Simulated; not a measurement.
Exchange energies: the exact (Fock) value of the Kohn-Sham orbitals and density-functional approximations, in hartree. Species: Ge2+ [Ar] 3d10 4s2; S4+ [Ne] 3s2; Po+ [Hg] 6p3; Cu [Ar] 3d10 4s1; Tc [Kr] 4d5 5s2. All-electron calculation, non-relativistic Kohn-Sham, exchange-only B88, spin-polarised, spherical densities, point nucleus. Program: a radial shooting solver on a logarithmic mesh with Libxc functionals. Every spin shell is full or empty, so the densities are truly spherical. Functionals are evaluated on that one density, not self-consistently.

[
 {"functional": "exact", "Ge2+": "-76.8223", "S4+": "-23.4958", "Po+": "-372.935", "Cu": "-65.5031", "Tc": "-124.256"},
 {"functional": "LDA", "Ge2+": "-72.494", "S4+": "-21.573", "Po+": "-358.97", "Cu": "-61.831", "Tc": "-117.87"},
 {"functional": "B88", "Ge2+": "-77.036", "S4+": "-23.507", "Po+": "-373.07", "Cu": "-65.877", "Tc": "-124.33"},
 {"functional": "PW86", "Ge2+": "-77.077", "S4+": "-23.639", "Po+": "-371.33", "Cu": "-65.959", "Tc": "-124.17"},
 {"functional": "WC", "Ge2+": "-76.190", "S4+": "-23.117", "Po+": "-370.57", "Cu": "-65.121", "Tc": "-123.15"},
 {"functional": "AM05", "Ge2+": "-72.883", "S4+": "-21.826", "Po+": "-359.67", "Cu": "-62.188", "Tc": "-118.34"},
 {"functional": "B86b", "Ge2+": "-77.047", "S4+": "-23.530", "Po+": "-372.83", "Cu": "-65.894", "Tc": "-124.32"},
 {"functional": "EV93", "Ge2+": "-77.089", "S4+": "-23.838", "Po+": "-370.88", "Cu": "-65.980", "Tc": "-124.06"},
 {"functional": "TPSS", "Ge2+": "-76.934", "S4+": "-23.558", "Po+": "-371.21", "Cu": "-65.819", "Tc": "-124.02"},
 {"functional": "revTPSS", "Ge2+": "-76.373", "S4+": "-23.399", "Po+": "-369.50", "Cu": "-65.328", "Tc": "-123.19"},
 {"functional": "SCAN", "Ge2+": "-77.111", "S4+": "-23.553", "Po+": "-373.05", "Cu": "-65.899", "Tc": "-124.54"},
 {"functional": "MS2", "Ge2+": "-76.655", "S4+": "-23.531", "Po+": "-370.36", "Cu": "-65.567", "Tc": "-123.63"}
]

Timing: 5 timed runs behind this took 0.08 to 0.21 s of wall time each (median 0.15 s), on one thread (processor not recorded).
